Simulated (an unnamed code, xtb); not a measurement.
## C4H3F2NS: 7 structures ranked

7 gas-phase structures of C4H3F2NS, from a drawn sample of its isomers (lower ones may exist). Each was relaxed with GFN2-xTB; where two conformers were screened, the lower at r2SCAN-D4/def2-SVP is listed:

A. `FC(F)c1ccsn1`, a singlet
B. `FC(F)c1cscn1`, a singlet
C. `FCc1cnc(F)s1`, a singlet
D. `FC(F)c1nccs1`, a singlet
E. `FC(F)c1cnsc1`, a singlet
F. `Nc1sc(F)cc1F`, a singlet
G. `FC(F)c1ccns1`, a singlet

Question: Which do you expect lowest at r2SCAN-D4/def2-SVP, and how would the others follow?

Answer: Calculated order at r2SCAN-D4/def2-SVP: D (0.0), B (0.1), A (4.7), E (6.8), G (7.5), C (9.3), F (18.0) kcal/mol. Less than 1 kcal/mol parts D and B; E and G, so the order within those pairs means little.

Energies above the lowest of each column, in kcal/mol; the last columns are at B3LYP/def2-SVP geometries and were run for some of them only (a dash: not run or not comparable):

```tsv
structure	GFN2-xTB	HF/STO-3G	r2SCAN-D4/def2-SVP	B3LYP/def2-SVP	CCSD(T)/def2-SVP + ΔMP2/def2-TZVPP
D	2.3	0.9	0.0	1.0	0.9
B	0.0	0.0	0.1	0.0	0.0
A	2.7	5.6	4.7	4.8	1.9
E	3.3	6.5	6.8	6.3	3.3
G	5.3	7.8	7.5	7.8	4.7
C	2.6	1.4	9.3	10.1	–
F	13.3	12.4	18.0	–	–
```

Every level run on B puts it lowest or level with the lowest. CCSD(T)/def2-SVP + ΔMP2/def2-TZVPP orders those it was run on as B (0.0), D (0.9), A (1.9), E (3.3), G (4.7) kcal/mol. Less than 1 kcal/mol parts B and D; D and A, so the order within those pairs means little. Flexible structures stand in one conformer each, not always the lowest. Frequencies (GFN2-xTB) were run for A, B, D, E, G alone. The ΔMP2 step shifts differences by up to 3.8 kcal/mol, which makes them less sure. ΔMP2 is the change of the MP2 energy from the smaller to the larger basis.

Over these structures GFN2-xTB departs from r2SCAN-D4/def2-SVP by 2.2 kcal/mol on average once a common shift is removed. The r2SCAN-D4/def2-SVP energy: about 1.7 s on a shared host (unnamed code).

Hardware used for the timed runs behind this: 4 threads of Arm Neoverse V1. The machines were shared, and the unnamed code was a development build.
